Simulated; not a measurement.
Results of a calculation; reference values are marked as such.
Fractional charge and spin in the 6d shell of bohrium: the spin-up occupation runs from 2 to 3 and the spin-down occupation from 2 to 3; the fullest corner is Bh, [Rn] 5f14 7s(up 0.5, down 0.5) 6d(up 3, down 3). Level of theory: scalar-relativistic Kohn-Sham, r2SCAN, spin-polarised, spherical densities, finite nucleus; meta-GGA in the generalised Kohn-Sham scheme; Fermi nuclear charge, rms radius of each element as measured or else 0.836 A^(1/3) + 0.57 fm (a radial shooting solver on a logarithmic mesh with Libxc functionals). Energy (eV) minus the two flat planes that join the four corners (they meet along the diagonal where the two added fractions sum to one electron); zero is where a piecewise linear energy would lie.

down \ up,2,2.25,2.5,2.75,3
2,0.000,-0.876,-1.157,-0.860,0.000
2.25,-0.876,-1.106,-0.760,0.146,-0.747
2.5,-1.157,-0.760,0.195,-0.653,-0.981
2.75,-0.860,0.146,-0.653,-0.935,-0.724
3,0.000,-0.747,-0.981,-0.724,0.000

Corners above the fullest one (they belong to Bh+ and the next ion): (up 3, down 2) 7.551 eV, (up 2, down 3) 7.551 eV, (up 2, down 2) 24.464 eV. With half an added electron in each spin the energy lies 0.195 eV from the planes, and with half an added electron in spin up alone -1.157 eV. The planes are only a guide here: the flat-plane condition holds for ground states with one frontier orbital, while this shell is degenerate and averaged over m.

Run times: 15 timed runs behind this needed 0.42 to 0.45 s of wall time each (median 0.43 s), on one thread (processor not recorded).
